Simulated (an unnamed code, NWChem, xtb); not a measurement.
Ligand exchange: BH2(NH2) + C3H8MgO → BH2(OH) + C3H9MgN

Species: BH2(NH2), singlet; C3H8MgO `C[CH](C)[Mg][OH]`, singlet; BH2(OH), singlet; C3H9MgN `C[CH](C)[Mg][NH2]`, singlet. The partners trade NH2 for OH: B–NH2 and Mg–OH bonds give way to B–OH and Mg–NH2.

Shapes, held fixed at every level: PBE0-D4/def2-TZVP. Programs: unnamed code, NWChem 7.3.0, xtb 6.7.1. Electronic energies: no zero-point or thermal term.

| level | kind | ΔE (kJ/mol) | less CCSD(T)/def2-TZVPP |
| --- | --- | --- | --- |
| GFN2-xTB | semi-empirical | +113.6 | +47.6 |
| B3LYP/6-31G* (Cartesian functions) | global hybrid | +60.8 | -5.2 |
| B3LYP-D4/def2-TZVPP | global hybrid | +71.0 | +5.0 |
| BHLYP-D4/def2-TZVPP | global hybrid | +71.7 | +5.7 |
| PBE0-D4/def2-TZVPP | global hybrid | +70.0 | +4.0 |
| wB97M-V/def2-TZVPP | range-separated hybrid | +69.8 | +3.8 |
| CCSD/def2-TZVPP | coupled cluster or CI | +66.9 | +0.9 |
| CCSD(T)/def2-TZVPP | coupled cluster or CI | +66.0 | 0.0 |

The highest level, CCSD(T)/def2-TZVPP, gives ΔE = +66.0 kJ/mol; the levels span +60.8 to +113.6. The column of differences is taken from that level and isn't an error. No measured value is set beside it here. Outer-core shells of Mg are correlated, in sets that cover them unevenly.

The unnamed code was a development build.
